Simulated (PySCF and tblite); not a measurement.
C4HF2O3 (charge -1), numbered as in [O:1]=[CH:2]/[C:3]([F:4])=[C:5](\[F:6])[C:7](=[O:8])[O-:9].

Free energies: B3LYP-D3(BJ)/def2-SVP (IEF-PCM, water) on GFN2-xTB structures plus GFN2-xTB thermal terms, symmetry and mirror images included. Conformers within 2 kcal/mol (GFN2-xTB free energy) were kept, 10 at most. Couplings: B3LYP/6-31G* with pcJ-1 on H, F (gas phase; spin-dipole term only for pairs with B, N, F, Si or P). Couplings are for ¹⁹F, ¹H. H–H couplings come out 0.1 to 0.9 Hz lower than with pcJ-1 on all atoms. Run with PySCF (density fitting) and tblite.

Torsions listed: O1–C2–C3–F4, F6–C5–C7–O8. Of a mirror pair one member is shown.

```json
{"conformer": "1", "shape": "4°, 105°", "weight %": "73.7"}
{"conformer": "2", "shape": "180°, 103°", "weight %": "26.3"}
```

(1) Give the couplings in each conformer and the averages at 298.15 K (pairs that fast motion interchanges averaged).

The ion is treated without a counter-ion.

Computed couplings to fluorine can be off by tens of per cent at such levels.

F–F couplings are left out: such levels miss them by tens of Hz and can give the wrong sign.

Results:

(1) 
```json
{"coupling": "³J(H2,F4)", "pairs": "1", "1": "25.3", "2": "5.0", "average (Hz)": "20.0"}
```


Conformer gaps in def2-SVP on xTB geometries can be 2 kcal/mol too large for S=O, P=O and other polar bonds.

The calculation behind this (10 atoms in its input) took 3.2 min of wall time on one thread of AMD EPYC. The host was shared, so the time is rough.
